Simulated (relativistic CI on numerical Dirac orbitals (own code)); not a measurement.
Radial Dirac CI calculation of Cs¹⁴⁺: levels, rates and radial parameters.

Command:

```sh
python run_levels.py task.json out
```

Input:

```
atom Cs  Z=55  charge=14  electrons=41
nucleus A=133  rms_radius_fm=4.8041
hamiltonian dirac-coulomb  breit=on  qed=on  c_scale=1
orbitals kli  potential=per-configuration
slater_scale 1
correlation none
mixing on
configurations
  [Kr] 4d5
  [Ar] 3d10 4s2 4p5 4d6
  [Kr] 4d4 4f
  [Ar] 3d10 4s2 4p4 4d7
  [Kr] 4d3 4f2
  [Ar] 3d10 4s 4p6 4d6
  [Kr] 4d4 5s
  [Ar] 3d10 4s2 4p5 4d5 4f
  [Kr] 4d4 5p
  [Ar] 3d10 4p6 4d7
  [Ar] 3d10 4s 4p6 4d5 4f
  [Kr] 4d3 4f 5s
  [Kr] 4d3 5s2
  [Kr] 4d4 5d
  [Kr] 4d3 4f 5p
  [Kr] 4d3 5s 5p
  [Ar] 3d10 4s 4p5 4d7
  [Kr] 4d3 5p2
  [Ar] 3d10 4s2 4p5 4d5 5s
  [Kr] 4d4 5f
  [Kr] 4d4 6s
  [Ar] 3d10 4s2 4p4 4d6 4f
  [Kr] 4d4 6p
  [Ar] 3d10 4s2 4p4 4d6 5s
  [Ar] 3d10 4s2 4p5 4d5 5p
  [Kr] 4d4 5g
  [Ar] 3d10 4s2 4p5 4d4 4f 5s
  [Ar] 3d10 4s2 4p5 4d4 5s2
  [Kr] 4d4 6d
  [Ar] 3d10 4s2 4p4 4d6 5p
  [Kr] 4d4 6f
  [Kr] 4d4 7s
  [Ar] 3d10 4s2 4p5 4d5 5d
  [Kr] 4d4 7p
  [Ar] 3d10 4s 4p6 4d5 5s
  [Ar] 3d10 4s 4p5 4d6 5s
  [Ar] 3d10 4s 4p6 4d4 5s2
  [Ar] 3d10 4s2 4p4 4d5 5s2
  [Ar] 3d10 4p6 4d6 5s
  [Ar] 3d10 4s 4p6 4d5 5d
end
```

Hardware: one thread of AMD EPYC 9R45 96-Core, on a shared host. Rates were computed among at most 500 levels.

Question: How large is the problem, and how long does it take?

Answer: 27932 determinants at the lowest M give 27932 levels; 340 SCF iterations in all; about 78 s of CPU and 2.6 GiB at the peak.
